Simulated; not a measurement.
Rb XXV, configuration [Ne] 3s2 3p1 (the NIST ground configuration). Calculated with a radial shooting solver on a logarithmic mesh with Libxc functionals: Dirac Kohn-Sham, BLYP, spin-unpolarised, spherical densities, point nucleus; open shells fill j = l - 1/2 first.

Normalised radial functions P(r) = r R(r) (large component), r in bohr:

```
   r/bohr * 1s1/2, o 3p1/2 (the largest magnitude, 4.41, reaches the edge; | marks zero, & curves that meet)
 0.003283                             o        *
 0.004074                             o         *
 0.005097                             o           *
 0.006326                             o             *
 0.007914                             o                *
 0.009822                             o                  *
  0.01229                             |o                    *
  0.01525                             |o                      *
  0.01908                             |o                        *
  0.02368                             | o                        *
  0.02963                             | o                        *
  0.03677                             |  o                      *
    0.046                             |   o                  *
  0.05709                             |    o             *
  0.07142                             |     o       *
  0.08864                             |     o  *
   0.1109                             |    *o
   0.1376                             | * o
   0.1722                             |&
   0.2137                          o  *
   0.2674                      o      *
   0.3318                   o         *
   0.4151                   o         *
   0.5152                    o        *
   0.6446                        o    *
      0.8                          o  *
    1.001                            o*
    1.242                             &
```

1s1/2: eigenvalue -16152.6 eV, 0 radial nodes, <r> = 0.0403 bohr, 90 % of the charge inside 0.0721 bohr. 3p1/2: eigenvalue -1107.6 eV, 1 radial node at r = 0.184 bohr, <r> = 0.419 bohr, 90 % of the charge inside 0.620 bohr.

The calculation behind this took 0.09 s (wall time) on one thread of Arm Neoverse N1. The host was shared with other jobs.
